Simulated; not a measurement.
The barium ion Ba3+, 53 electrons, occupied as [Kr] 4d10 5s1 5p5 6s1 (not the ground configuration).

All-electron calculation, scalar-relativistic Kohn-Sham, BP86, spin-polarised, spherical densities, finite nucleus; open shells are filled with parallel spins first (spin-orbit coupling, left out, can overturn this in heavy ions); Fermi nuclear charge, rms radius 4.8378 fm. Program: a radial shooting solver on a logarithmic mesh with Libxc functionals.

Energy parts (eV):
part                      energy
total                 -221316.48
kinetic                233620.35
electron-nucleus      -533786.63
Hartree                 84230.77
exchange-correlation    -5380.98

Orbitals (lengths in bohr, moments of r in powers of bohr; <r^-3> diverges for s and p1/2; r(max) is where P^2 peaks):
| orbital | occ. | eigenvalue (eV) | r(max) | <r^-3> | <r^2> | <r> |
|---|---|---|---|---|---|---|
| 1s up | 1 | -37296.25 | 0.01642 | - | 0.0008884 | 0.02558 |
| 1s down | 1 | -37296.08 | 0.01642 | - | 0.0008884 | 0.02558 |
| 2s up | 1 | -5922.940 | 0.09287 | - | 0.01421 | 0.1097 |
| 2s down | 1 | -5922.844 | 0.09287 | - | 0.01421 | 0.1097 |
| 2p up | 3 | -5315.037 | 0.07462 | 7028 | 0.01129 | 0.09618 |
| 2p down | 3 | -5314.917 | 0.07462 | 7028 | 0.01129 | 0.09618 |
| 3s up | 1 | -1276.317 | 0.2663 | - | 0.09738 | 0.2919 |
| 3s down | 1 | -1276.168 | 0.2663 | - | 0.09737 | 0.2919 |
| 3p up | 3 | -1081.386 | 0.2606 | 1382 | 0.09744 | 0.2899 |
| 3p down | 3 | -1081.226 | 0.2606 | 1382 | 0.09743 | 0.2899 |
| 3d up | 5 | -798.1148 | 0.2151 | 189.9 | 0.08387 | 0.2666 |
| 3d down | 5 | -797.9646 | 0.2151 | 190.0 | 0.08386 | 0.2665 |
| 4s up | 1 | -276.5311 | 0.6246 | - | 0.5116 | 0.6734 |
| 4s down | 1 | -276.2121 | 0.6248 | - | 0.5111 | 0.6732 |
| 4p up | 3 | -213.5951 | 0.6531 | 289.6 | 0.5810 | 0.7148 |
| 4p down | 3 | -213.2490 | 0.6533 | 289.8 | 0.5796 | 0.7141 |
| 4d up | 5 | -122.1657 | 0.6944 | 32.07 | 0.7389 | 0.7980 |
| 4d down | 5 | -121.6795 | 0.6943 | 32.23 | 0.7333 | 0.7953 |
| 5s up | 1 | -63.7278 | 1.445 | - | 2.775 | 1.575 |
| 5s down | 0 | -61.7568 | 1.441 | - | 2.780 | 1.576 |
| 5p up | 3 | -47.4668 | 1.612 | 46.66 | 3.576 | 1.784 |
| 5p down | 2 | -45.5260 | 1.615 | 46.28 | 3.606 | 1.791 |
| 5d up | 0 | -26.3648 | 2.065 | 3.716 | 6.355 | 2.367 |
| 5d down | 0 | -24.7087 | 2.083 | 3.542 | 6.530 | 2.398 |
| 6s up | 1 | -22.4836 | 3.225 | - | 12.73 | 3.388 |
| 6s down | 0 | -21.2373 | 3.253 | - | 13.19 | 3.445 |
| 6p up | 0 | -17.8709 | 3.695 | 10.94 | 16.62 | 3.867 |

The highest occupied level is 6s up at -22.484 eV. The configuration is held as typed, so some empty levels lie below it. The spin density at the nucleus is 179.0 e/bohr^3 (1s 0.3, 2s 0.3, 3s 0.1, 4s 0.2, 5s 144.9, 6s 33.2). The density falls to 0.001 e/bohr^3 at r = 4.35 bohr. Summed over all electrons, <r^2> = 47.03 bohr^2, which gives a Langevin (diamagnetic) susceptibility term of -37.2 x 10^-6 cm^3/mol. The electron density at the nucleus is 3.344e+05 e/bohr^3 (large components only). Spin moment in Bohr magnetons: 3.

Run time: the run behind this took 0.32 s on one thread (processor not recorded).
